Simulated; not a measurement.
Reaction (cleavage of the Al–B bond): `[CH3][AlH][BH]O` + `FCS` → `[CH3][AlH][S]CF` + `BO`

Calculated with an electronic-structure code (gas phase, PBE0-D4/def2-TZVP geometries, no zero-point term in ΔE). CCSD(T)/CBS adds triple-zeta CCSD(T) − MP2 to the extrapolated MP2 energy (def2 sets, frozen cores). This one scheme is used for every species. DFT in def2-TZVPP. B3LYP here is the variant with VWN-RPA as its local correlation; programs differ in this. One conformer a species, not always the lowest.

`[CH3][AlH][BH]O`:

Cartesian coordinates in Å:
```
C -0.749 1.393 0.589
Al -0.077 -0.430 0.878
B 0.846 -1.528 -0.754
O 0.988 -0.984 -1.989
H -0.238 2.097 1.256
H -0.638 1.772 -0.431
H -1.813 1.454 0.847
H -0.244 -1.035 2.345
H 1.278 -2.650 -0.678
H 0.648 -0.089 -2.064
```

`FCS`:

```xyz
6

F     0.223    0.284    1.486
C    -0.362    0.184    0.245
S     0.357   -1.103   -0.767
H    -0.280    1.154   -0.247
H    -1.413   -0.082    0.378
H     1.475   -0.436   -1.095
```

`[CH3][AlH][S]CF`:

Cartesian coordinates in Å:
```
C -2.238 0.309 0.996
Al -0.378 0.383 0.444
S 0.268 -0.788 -1.292
C 2.053 -0.509 -1.209
F 2.659 -1.389 -0.345
H -2.323 -0.102 2.007
H -2.847 -0.309 0.332
H -2.678 1.311 1.027
H 0.751 1.267 1.121
H 2.458 -0.678 -2.208
H 2.275 0.504 -0.871
```

`BO`:

Cartesian coordinates in Å:
```
B -0.166 0.261 0.285
O -0.065 -0.364 -0.905
H -1.073 1.031 0.415
H 0.627 0.042 1.161
H 0.678 -0.970 -0.957
```

```json
{"level": "PBE-D4", "ΔE (kcal/mol)": "-37.3", "difference from CCSD(T)/CBS": "2.2"}
{"level": "PBE0-D4", "ΔE (kcal/mol)": "-38.4", "difference from CCSD(T)/CBS": "1.1"}
{"level": "ωB97M-V", "ΔE (kcal/mol)": "-39.7", "difference from CCSD(T)/CBS": "-0.2"}
{"level": "B2PLYP", "ΔE (kcal/mol)": "-39.8", "difference from CCSD(T)/CBS": "-0.3"}
{"level": "PBE", "ΔE (kcal/mol)": "-36.8", "difference from CCSD(T)/CBS": "2.7"}
{"level": "r2SCAN", "ΔE (kcal/mol)": "-40.0", "difference from CCSD(T)/CBS": "-0.5"}
{"level": "PBE0", "ΔE (kcal/mol)": "-37.9", "difference from CCSD(T)/CBS": "1.6"}
{"level": "B3LYP", "ΔE (kcal/mol)": "-38.4", "difference from CCSD(T)/CBS": "1.1"}
{"level": "HF/def2-TZVPP", "ΔE (kcal/mol)": "-40.6", "difference from CCSD(T)/CBS": "-1.1"}
{"level": "MP2/def2-TZVPP", "ΔE (kcal/mol)": "-41.7", "difference from CCSD(T)/CBS": "-2.2"}
{"level": "SCS-MP2/def2-TZVPP", "ΔE (kcal/mol)": "-40.4", "difference from CCSD(T)/CBS": "-0.9"}
{"level": "HF/def2-QZVPP", "ΔE (kcal/mol)": "-40.5", "difference from CCSD(T)/CBS": "-1.0"}
{"level": "MP2/def2-QZVPP", "ΔE (kcal/mol)": "-42.0", "difference from CCSD(T)/CBS": "-2.5"}
{"level": "HF/CBS(def2)", "ΔE (kcal/mol)": "-40.4", "difference from CCSD(T)/CBS": "-0.9"}
{"level": "MP2/CBS(def2)", "ΔE (kcal/mol)": "-42.3", "difference from CCSD(T)/CBS": "-2.8"}
{"level": "CCSD/CBS(def2)", "ΔE (kcal/mol)": "-39.3", "difference from CCSD(T)/CBS": "0.2"}
{"level": "CCSD(T)/CBS", "ΔE (kcal/mol)": "-39.5", "difference from CCSD(T)/CBS": "0"}
```

Largest T1 diagnostic among the species: 0.014.

The D4 term adds −0.9 kcal/mol with B3LYP and −0.5 kcal/mol with PBE0; it sums over pairs of atoms, weighted by their polarisabilities, and B3LYP, whose exchange is more repulsive, gets the larger term. From PBE to PBE0 (25 % exact exchange), in def2-TZVPP and without D4, ΔE moves by −1.2 kcal/mol.

CCSD(T)/CBS has its own doubt, a few kJ/mol and more with outer-core shells, so smaller differences from it don't rank the levels.

Wall times of runs on species here (5 to 11 atoms): PBE-D4/def2-TZVPP single point (4 runs), 0.75 to 3.3 s each on 2 to 4 threads; B97M-V/def2-TZVPP single point (3 runs), 2.5 to 11 s each on 2 threads; wB97M-V/def2-TZVPP single point (4 runs), 2.7 to 14 s each on 2 to 4 threads; PBE0-D4/def2-TZVP relaxation (4 runs), 3.9 s to 4.4 min each on 2 to 4 threads; CCSD(T)/def2-QZVPP single point, 37 s on 2 threads; CCSD(T)/def2-TZVPP single point (4 runs), 2.5 s to 2.3 min each on 2 to 4 threads. The processor was Arm Neoverse V1 (where recorded). Some hosts were shared, and the program was a development build.
